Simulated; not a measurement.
A made-up structure of C$_{2}$H$_{4}$BF, singlet:

C1  (-0.273, 0.926, -0.435)
B2  (0.070, -0.131, 0.093)
C3  (0.404, -1.090, 0.596)
F4  (-0.184, -2.228, 0.203)
H5  (-1.088, 0.563, -1.196)
H6  (-0.744, 1.585, 0.360)
H7  (0.621, 1.352, -0.989)
H8  (1.194, -0.976, 1.369)
(Å)

It is relaxed with PBE-D4/def2-SVP and then PBE0-D4/def2-TZVP. Atoms count as bonded within 1.22 times the sum of their covalent radii (H–H: 0.88 Å). The end point is not checked to be a true minimum.

Problem. Does its bonding change? (A judgement: the text doesn't fix the answer.)

Solution. Computed: No: no bond forms or breaks.

Where it ends: The first stage lowers the energy by 5.72 eV in 8 steps. It ends as C₂H₄BF ([CH3][B][CH][F]):
```tsv
atom	x (Å)	y (Å)	z (Å)
C1	-0.3400	1.1415	-0.5390
B2	0.0782	-0.1674	0.1088
C3	0.4813	-1.3588	0.7194
F4	-0.0100	-2.5916	0.4419
H5	-1.1110	0.8646	-1.2736
H6	-0.8061	1.8488	0.1504
H7	0.4588	1.6338	-1.0979
H8	1.2488	-1.3709	1.4900
```

Labels in which every atom is bracketed show which atoms are joined, not bond orders.

For scale, one of the runs: PBE0-D4/def2-TZVP relaxation, 148 basis functions, launched by `dft run in.yaml --threads 2 --pin off --events-out ev --progress --plain --max-ram 4352MiB`. The run took about 31 s on 2 CPU threads of an Arm Neoverse V1 (shared host).
